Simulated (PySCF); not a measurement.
Isomers of C11H10, one GFN2-xTB conformer each. Single-point energies are computed at PBE0/pcSseg-1 (PySCF, gas phase, no added dispersion term), electronic only.

```
                        SMILES  GFN2-xTB relative energy (kcal/mol)
             C1=CCc2ccccc2C=C1                                  6.4
C#CC1=C(C=C)[C@@H]2C=C[C@H]1C2                                 68.0
             C#Cc1ccccc1C(=C)C                                 44.8
             C=C(C#CC)c1ccccc1                                 40.5
              Cc1ccc2cccccc1-2                                 15.2
            C#Cc1c(C)ccc2c1CC2                                 38.9
   C1=C[C@H]2C[C@@H]1c1ccccc12                                  0.0
```

Conformers: `[CH:1]1=[CH:2][CH2:3][c:4]2[cH:5][cH:6][cH:7][cH:8][c:9]2[CH:10]=[CH:11]1` with C1–C2–C3–C4 69°, C2–C3–C4–C5 111°, C8–C9–C10–C11 -142°, C2–C1–C11–C10 -35°; `[CH:1]#[C:2][C:3]1=[C:4]([CH:5]=[CH2:6])[C@@H:7]2[CH:8]=[CH:9][C@H:10]1[CH2:11]2` with C3–C4–C5–C6 -177°; `[CH:1]#[C:2][c:3]1[cH:4][cH:5][cH:6][cH:7][c:8]1[C:9](=[CH2:10])[CH3:11]` with C7–C8–C9–C10 -61°; `[CH2:1]=[C:2]([C:3]#[C:4][CH3:5])[c:6]1[cH:7][cH:8][cH:9][cH:10][cH:11]1` with C1–C2–C6–C7 -148°.

Question: What does PBE0/pcSseg-1 give for the same structures?

Answer: 
| SMILES | PBE0/pcSseg-1 E (Eh) | PBE0/pcSseg-1 (kcal/mol) | GFN2-xTB (kcal/mol) | point group |
| --- | --- | --- | --- | --- |
| C1=CCc2ccccc2C=C1 | -424.60118 | 0.0 | 6.4 | C1 |
| C1=C[C@H]2C[C@@H]1c1ccccc12 | -424.58821 | 8.1 | 0.0 | Cs |
| Cc1ccc2cccccc1-2 | -424.58690 | 9.0 | 15.2 | Cs |
| C=C(C#CC)c1ccccc1 | -424.54266 | 36.7 | 40.5 | C1 |
| C#Cc1ccccc1C(=C)C | -424.53334 | 42.6 | 44.8 | C1 |
| C#Cc1c(C)ccc2c1CC2 | -424.52625 | 47.0 | 38.9 | Cs |
| C#CC1=C(C=C)[C@@H]2C=C[C@H]1C2 | -424.47385 | 79.9 | 68.0 | C1 |

GFN2-xTB puts C1=C[C@H]2C[C@@H]1c1ccccc12 lowest instead; measured from each level's own lowest isomer, the values differ by up to 11.9 kcal/mol (C#CC1=C(C=C)[C@@H]2C=C[C@H]1C2: 68.0 against 79.9). As drawn, the lowest has an aromatic ring, which the highest lacks; the highest has a C≡C bond, which the lowest lacks. Neighbours under 2.5 kcal/mol apart (C1=C[C@H]2C[C@@H]1c1ccccc12 and Cc1ccc2cccccc1-2) can change places with a better method, another conformer or zero-point energy.

Question: Which frontier levels, dipoles and rotational constants go with these structures?

Answer: 
```json
{"SMILES": "C1=CCc2ccccc2C=C1", "HOMO (eV, PBE0/pcSseg-1)": "-6.37", "LUMO (eV)": "-1.09", "dipole (D)": "0.24", "A, B, C (MHz)": "2310, 1006, 758.0"}
{"SMILES": "C1=C[C@H]2C[C@@H]1c1ccccc12", "HOMO (eV, PBE0/pcSseg-1)": "-6.42", "LUMO (eV)": "-0.40", "dipole (D)": "0.59", "A, B, C (MHz)": "2542, 1066, 910.3"}
{"SMILES": "Cc1ccc2cccccc1-2", "HOMO (eV, PBE0/pcSseg-1)": "-5.52", "LUMO (eV)": "-2.03", "dipole (D)": "0.81", "A, B, C (MHz)": "2121, 1004, 684.4"}
{"SMILES": "C=C(C#CC)c1ccccc1", "HOMO (eV, PBE0/pcSseg-1)": "-6.47", "LUMO (eV)": "-1.12", "dipole (D)": "0.80", "A, B, C (MHz)": "2174, 661.3, 527.0"}
{"SMILES": "C#Cc1ccccc1C(=C)C", "HOMO (eV, PBE0/pcSseg-1)": "-6.82", "LUMO (eV)": "-1.09", "dipole (D)": "0.49", "A, B, C (MHz)": "1529, 1099, 713.1"}
{"SMILES": "C#Cc1c(C)ccc2c1CC2", "HOMO (eV, PBE0/pcSseg-1)": "-6.69", "LUMO (eV)": "-0.97", "dipole (D)": "0.47", "A, B, C (MHz)": "1693, 1101, 675.6"}
{"SMILES": "C#CC1=C(C=C)[C@@H]2C=C[C@H]1C2", "HOMO (eV, PBE0/pcSseg-1)": "-5.98", "LUMO (eV)": "-1.54", "dipole (D)": "0.71", "A, B, C (MHz)": "1369, 1297, 786.4"}
```

Run times: 7 timed runs behind this (PBE0/pcSseg-1 NMR shielding; inputs of 21 atoms) needed 36 s to 4 min of wall time each (median 54 s), on one thread of various Arm Neoverse and Intel Xeon processors (where recorded). Some hosts were shared, so the times are rough.
